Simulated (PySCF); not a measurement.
One of the candidates below gave these computed data.

All candidates are C5H12Si.

- Valence photoelectron: vertical ionisation energy: 10.32 eV [ΔSCF CAM-B3LYP/def2-SVPD]
- Rotational structure: rotational constants A, B, C: 6.030, 1.757, 1.472 GHz [PBE0-D3(BJ)/def2-SVP]
- NMR, other nuclei: isotropic shieldings of nuclei other than C and H, by class: 427 (1 Si) ppm [GIAO KT3/pcSseg-1]
- Dipole: 0.93 D [CAM-B3LYP/def2-SVPD]
- 1H NMR: chemical shifts (computed TMS as zero) by class: 3.71 (3 H), 1.84 (2 H), 1.77 (2 H), 1.56 (2 H), 1.09 (2 H), 0.75 (1 H) ppm [GIAO KT3/pcSseg-1]
- 13C NMR: chemical shifts (computed TMS as zero) by class: 35.0 (2 C), 28.8 (2 C), 24.8 (1 C) ppm [GIAO KT3/pcSseg-1]
- UV, first state: lowest singlet excitation: 7.90 eV (157 nm, f = 0.025) [TDDFT CAM-B3LYP/def2-SVPD]
- Polarisability: 85.5 au [CAM-B3LYP/def2-SVPD]
- Triplet: lowest triplet excitation (Tamm–Dancoff): 7.57 eV [TDA CAM-B3LYP/def2-SVPD]

Electronic properties: PySCF, gas phase, density fitting. Levels stand in brackets. One conformer (not necessarily the lowest) at the PBE0-D3(BJ)/def2-SVP geometry, without solvent, vibrations or thermal averaging. NMR classes are plain means over equivalent atoms (diastereotopic ones count apart unless rotation or inversion swaps them), as if these changed places fast.

Question: Which candidate is it?
A. `C[C@H]1C[C@@H]([SiH3])C1`
B. `[SiH3]C1CCCC1`
C. `C[C@H]1C[Si@@H](C)C1`

Answer: B. It is `[SiH3]C1CCCC1`. Numbering: `[SiH3:1][CH:2]1[CH2:3][CH2:4][CH2:5][CH2:6]1`. Its formula, C5H12Si, gives 1 degree of unsaturation: 1 ring and 0 π bonds in the structure found. 5 carbons fall into 3 classes; from least to most shielded: ring CH2 carbon [C3/C6] (35.0 ppm, 2 C), ring CH2 carbon [C4/C5] (28.8 ppm, 2 C), ring sp3 carbon bound to silicon [C2] (24.8 ppm). Hydrogen classes from least to most shielded: 3 H on an SiH3 silicon, Si1 (3.71 ppm), 2 H on 2 ring CH2 carbons, C3/C6 (1.84 ppm), 2 H on 2 ring CH2 carbons, C4/C5 (1.77 ppm), 2 H on 2 ring CH2 carbons, C4/C5 (1.56 ppm), 2 H on 2 ring CH2 carbons, C3/C6 (1.09 ppm), 1 H on an sp3 carbon bound to silicon, C2 (0.75 ppm). The other shieldings belong to: 427 ppm, SiH3 silicon [Si1]. The first electron is taken from the HOMO, whose largest Löwdin shares are 0.33 on the sp3 carbon bound to silicon, 0.22 on the SiH3 silicon and 0.07 on each of 2 atoms of one kind (ring CH2 carbon). By its constants the optimised geometry is an asymmetric top.

The others, at the same levels:
- `C[C@H]1C[C@@H]([SiH3])C1` fails: it has 4 carbon classes against 3; its computed 13C shifts are 38.7 (1 C), 37.7 (2 C), 23.6 (1 C), 16.5 (1 C) ppm, 1H shifts are 3.68 (3 H), 2.51 (1 H), 2.17 (2 H), 1.74 (1 H), 1.45 (2 H), 1.04 (3 H) ppm and lowest singlet excitation is 7.56 eV (164 nm, f = 0.007) (against 7.90 eV).
- `C[C@H]1C[Si@@H](C)C1` fails: it has 4 carbon classes against 3; its computed 13C shifts are 34.5 (1 C), 29.5 (1 C), 23.6 (2 C), 0.0 (1 C) ppm, 1H shifts are 4.57 (1 H), 2.36 (1 H), 1.31 (2 H), 1.17 (3 H), 0.61 (2 H), 0.33 (3 H) ppm and lowest singlet excitation is 7.50 eV (165 nm, f = 0.053) (against 7.90 eV).

Wall time of the runs with 18 atoms in the input: KT3/pcSseg-1 NMR shielding (3 runs), 30 to 38 s each; PBE0-D3(BJ)/def2-SVP geometry optimisation, 87 s; TDDFT CAM-B3LYP/def2-SVPD (3 runs), 3.4 to 7.1 min each. They ran on one thread of Arm Neoverse V1. Each time covers all that its run computed. The hosts were shared with other jobs, which can slow a run.
